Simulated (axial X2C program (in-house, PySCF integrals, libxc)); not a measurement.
# Spin–orbit effects along a row: molecules with F, PBE0

Computed with an axial X2C code built on PySCF integrals, spin-free (one-electron X2C) or two-component (2c: spin–orbit coupling with atomic mean-field Coulomb and Gaunt terms, which also bring small scalar terms), in Dyall basis sets with cores contracted in-house; open shells are unrestricted.

Basis sets: Cn dyall-cv3z, F dyall-av3z, F dyall-v3z, Fl dyall-cv3z, Lv dyall-cv3z, Mc dyall-cv3z, Nh dyall-cv3z, Rg dyall-cv3z, Sg dyall-v3z, Ts dyall-cv3z.

```
molecule   spin-free state  Re (Å)  ωe (cm⁻¹)  De (eV)  2c state  Re 2c (Å)  ωe 2c (cm⁻¹)  De 2c (eV)
     SgF  M_S = 3/2, Λ = 1   1.884      685.9     5.16   Ω = 1/2      1.897         652.5        5.35
     RgF    M_S = 0, Λ = 0   1.876      725.7     2.32     Ω = 0      1.896         663.3        2.31
     CnF  M_S = 1/2, Λ = 0   2.138      357.9     0.63   Ω = 1/2      2.071         428.1        0.94
     NhF    M_S = 0, Λ = 0   2.236      419.9     4.79     Ω = 0      2.191         430.8        2.90
     FlF  M_S = 1/2, Λ = 1   2.180      474.0     4.32   Ω = 1/2      2.257         386.2        1.75
     McF    M_S = 1, Λ = 0   2.142      512.3     3.74     Ω = 0      2.301         392.5        4.13
     LvF  M_S = 1/2, Λ = 1   2.115      543.6     3.31   Ω = 3/2      2.254         434.1        3.75
     TsF    M_S = 0, Λ = 0   2.101      560.4     2.90     Ω = 0      2.221         465.3        3.20
```

(1) Work out the shifts from the spin-free to the two-component result.

Each entry is the lowest single determinant of a limited PBE0 search at one distance. De goes to single-determinant-based atoms at the same level (for ions the charge split of lowest energy) and is withheld (n/a) where an atom does not fit its ground term or J level. Main or longest-lived isotopes. One determinant is a doubtful description, or other states lie close, for SgF, McF; these need not be ground states, and all values refer to the states named. With several unpaired electrons the Ω given is that of one determinant, not necessarily of the lowest component. Some light 2c atoms are not at their ground J level, so De misses part of their lowering (0.04 eV or less). The functionals have no current term, which raises determinants with orbital currents. The lowest determinant changes configuration between the Hamiltonians for SgF, so two states are compared there.

## Answers

(1) 

```json
{"molecule": "SgF", "2c state": "Ω = 1/2", "ΔRe (Å)": "other state", "Δωe (cm⁻¹)": "other state", "ΔDe (eV)": "n/a"}
{"molecule": "RgF", "2c state": "Ω = 0", "ΔRe (Å)": "0.020", "Δωe (cm⁻¹)": "-62.4", "ΔDe (eV)": "-0.01"}
{"molecule": "CnF", "2c state": "Ω = 1/2", "ΔRe (Å)": "-0.067", "Δωe (cm⁻¹)": "70.2", "ΔDe (eV)": "0.31"}
{"molecule": "NhF", "2c state": "Ω = 0", "ΔRe (Å)": "-0.045", "Δωe (cm⁻¹)": "10.9", "ΔDe (eV)": "-1.89"}
{"molecule": "FlF", "2c state": "Ω = 1/2", "ΔRe (Å)": "0.077", "Δωe (cm⁻¹)": "-87.8", "ΔDe (eV)": "-2.57"}
{"molecule": "McF", "2c state": "Ω = 0", "ΔRe (Å)": "0.159", "Δωe (cm⁻¹)": "-119.8", "ΔDe (eV)": "0.39"}
{"molecule": "LvF", "2c state": "Ω = 3/2", "ΔRe (Å)": "0.139", "Δωe (cm⁻¹)": "-109.5", "ΔDe (eV)": "0.44"}
{"molecule": "TsF", "2c state": "Ω = 0", "ΔRe (Å)": "0.120", "Δωe (cm⁻¹)": "-95.1", "ΔDe (eV)": "0.30"}
```

Shifts of one unit in the last digit are rounding.

Timing: 16 timed runs behind this (inputs of 2 atoms) needed 6.2 to 23 s of wall time each (median 12 s), on one thread of Arm Neoverse N1 or Intel Xeon at 2.3 GHz. The hosts were shared, so the times are rough.
